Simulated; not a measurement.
Spin polarisation of the 6d2 shell in Th. Start: [Rn] 6d(up 1, down 1) 7s2; electrons of 6d are moved from spin down to spin up, other shells keep equal spins. Method: scalar-relativistic Kohn-Sham, PBE, spin-polarised, spherical densities, finite nucleus; Fermi nuclear charge, rms radius of each element as measured or else 0.836 A^(1/3) + 0.57 fm; computed with a radial shooting solver on a logarithmic mesh with Libxc functionals.

moment (Bohr magnetons)  E - E(0) (eV)  e(6d up) (eV)  e(6d down) (eV)  7s down minus up (eV)  6p down minus up (eV)  6s down minus up (eV)
0                                0.000         -3.090           -3.090                  0.000                  0.000                  0.000
0.5                             -0.029         -3.200           -2.970                  0.184                  0.167                  0.088
1                               -0.115         -3.297           -2.838                  0.369                  0.333                  0.176
1.5                             -0.258         -3.384           -2.695                  0.555                  0.500                  0.264
2                               -0.459         -3.458           -2.541                  0.741                  0.667                  0.353

At moment 2 the spin-polarisation energy is -0.459 eV and the 6d exchange splitting 0.917 eV, that is 0.459 eV per Bohr magneton; E = -I m^2/4 would give I = 0.459 eV.

Time and hardware: 5 timed runs behind this took 0.32 to 0.33 s of wall time each (median 0.32 s), on one thread (processor not recorded).
